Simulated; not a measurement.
Species: Pu LXXVIII. Configuration: [Ne] 3s2 3p5. All-electron calculation, scalar-relativistic Kohn-Sham, PBE, spin-unpolarised, spherical densities, point nucleus. Program: a radial shooting solver on a logarithmic mesh with Libxc functionals.

Normalised radial functions P(r) = r R(r), r in bohr:

```
   r/bohr * 3p (the largest magnitude, 2.99, reaches the edge; | marks zero)
 0.001013                             *
 0.001133                             *
 0.001257                             *
 0.001395                             *
  0.00156                             *
 0.001731                             |*
 0.001921                             |*
 0.002148                             |*
 0.002384                             |*
 0.002645                             |*
 0.002958                             |*
 0.003283                             |*
 0.003672                             | *
 0.004074                             | *
 0.004521                             | *
 0.005056                             |  *
  0.00561                             |  *
 0.006225                             |   *
 0.006963                             |   *
 0.007726                             |    *
 0.008573                             |     *
 0.009589                             |      *
  0.01064                             |       *
   0.0119                             |        *
  0.01321                             |         *
  0.01465                             |          *
  0.01639                             |           *
  0.01819                             |             *
  0.02018                             |              *
  0.02257                             |               *
  0.02504                             |               *
  0.02801                             |                *
  0.03108                             |                *
  0.03449                             |               *
  0.03858                             |              *
   0.0428                             |            *
   0.0475                             |         *
  0.05312                             |     *
  0.05895                             | *
  0.06541                          *  |
  0.07316                     *       |
  0.08118               *             |
   0.0908          *                  |
   0.1007      *                      |
   0.1118   *                         |
    0.125  *                          |
   0.1387  *                          |
    0.154    *                        |
   0.1722       *                     |
   0.1911           *                 |
    0.212               *             |
   0.2371                   *         |
   0.2631                       *     |
   0.2943                         *   |
   0.3266                           * |
   0.3624                            *|
   0.4053                             *
   0.4497                             *
```

3p: eigenvalue -10629.5 eV, 1 radial node at r = 0.0616 bohr, <r> = 0.137 bohr, 90 % of the charge inside 0.204 bohr.

Timing: the calculation behind this took 0.09 s of wall time on one thread (processor not recorded).
